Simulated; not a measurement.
Reactions of CH3NSTe, SMILES `NC(=S)[TeH]`.

Calculated with an electronic-structure code (gas phase, PBE0-D4/def2-TZVP geometries, no zero-point term in ΔE). CBS: MP2 limit from def2 TZ/QZ plus the TZ coupled-cluster correction, frozen cores. This one scheme is used for every species, atoms too. For atomizations the MP2-based limit and the directly extrapolated one differ by several kJ/mol either way, and by 10 to 25 for some Ge, Se and Sn compounds, so smaller differences from it don't rank the levels. Functionals use def2-TZVPP. No spin–orbit coupling; open shells (•) take unrestricted orbitals. Spin–orbit coupling would lower the free atoms: a little for C, S; strongly for Te. Elements past krypton have def2 core potentials. Bonds to Se, Te are less sure, by a few kJ/mol each and by 10 to 20 or more in all where they break to atoms, as the def2 sets lack core-valence functions. Scalar relativity is left out up to krypton. One conformer a species, not always the lowest.

```
                                               reaction  MP2/CBS(def2) (kcal/mol)  PBE0-D4 (kcal/mol)  B2PLYP (kcal/mol)
              `NC(=S)[TeH]` + H₂O → `OC(=S)[TeH]` + NH₃                      12.7                11.8               10.8
`NC(=S)[TeH]` + `[OH][AlH2]` → `NC(=S)[O][AlH2]` + H₂Te                       7.8                 0.8                2.3
`NC(=S)[TeH]` + `CNC[SeH]` → `CNC[TeH]` + `NC(=S)[SeH]`                      -1.8                -1.8               -1.5
           `NC(=S)[TeH]` + CH₃OH → `COC(=S)[TeH]` + NH₃                       6.1                 7.2                6.8
                 `NC(=S)[TeH]` + NH₃ → `NC(N)=S` + H₂Te                      -1.6                -7.8               -6.3
              `NC(=S)[TeH]` → C• + 3 H• + N• + S• + Te•                     553.9               544.3              531.7
```

Problem. Give the CCSD(T)/CBS values in the same order. (Estimate.)

Solution. The calculation gave: 11.6, 4.1, -1.6, 6.0, -4.2, 540.2 kcal/mol.

Largest T1 diagnostic: 0.017, for `NC(=S)[O][AlH2]`.

Wall times of runs on species here (3 to 11 atoms): PBE0-D4/def2-TZVPP single point (13 runs), 0.2 to 4.3 s each; PBE0-D4/def2-TZVP relaxation (13 runs), 0.8 to 81 s each; PBE0-D4/def2-TZVP vibrational analysis (10 runs), 0.8 s to 2.3 min each; CCSD(T)/def2-TZVPP single point (13 runs), 0.3 s to 3.5 min each. They ran on 2 to 4 threads of various AMD EPYC, Arm Neoverse and Intel Xeon processors (where recorded). Some hosts were shared with other jobs. The program was a development build.
